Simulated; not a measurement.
Hs1.75+, configuration [Rn] 5f14 6d4.75 7s1.5 (fractional occupations, a model configuration). All-electron calculation, scalar-relativistic Kohn-Sham, BLYP, spin-unpolarised, spherical densities, finite nucleus; Fermi nuclear charge, rms radius 5.97 fm (estimated from 0.836 A^(1/3) + 0.57 fm). Program: a radial shooting solver on a logarithmic mesh with Libxc functionals.

Unscreened Slater integrals over Kohn-Sham orbitals (cm^-1).

F0(6d,6d): 104370
F2(6d,6d): 55361
F4(6d,6d): 36910
F0(6d,7s): 87284
G2(6d,7s): 32058
F0(6d,5f): 131070
F2(6d,5f): 38375
F4(6d,5f): 19044
G1(6d,5f): 14260
G3(6d,5f): 12317
G5(6d,5f): 9785.5
F0(6d,6p): 121190
F2(6d,6p): 58333
G1(6d,6p): 64448
G3(6d,6p): 40503
F0(7s,7s): 78390
F0(7s,5f): 99609
G3(7s,5f): 4602.5
F0(7s,6p): 94781
G1(7s,6p): 11072
F0(5f,5f): 247870
F2(5f,5f): 125600
F4(5f,5f): 83328
F6(5f,5f): 61747
F0(5f,6p): 179280
F2(5f,6p): 73449
G2(5f,6p): 38100
G4(5f,6p): 29773
F0(6p,6p): 153470
F2(6p,6p): 84131

Derived for the open shells (J is the average intra-shell exchange parameter used in DFT+U). 6d: Racah B = F2/49 - 5 F4/441 = 711.3 cm^-1, C = 35 F4/441 = 2929 cm^-1, C/B = 4.12, F4/F2 = 0.667, J = (F2 + F4)/14 = 6591 cm^-1.

The run behind this took 0.24 s of wall time on one thread (processor not recorded).
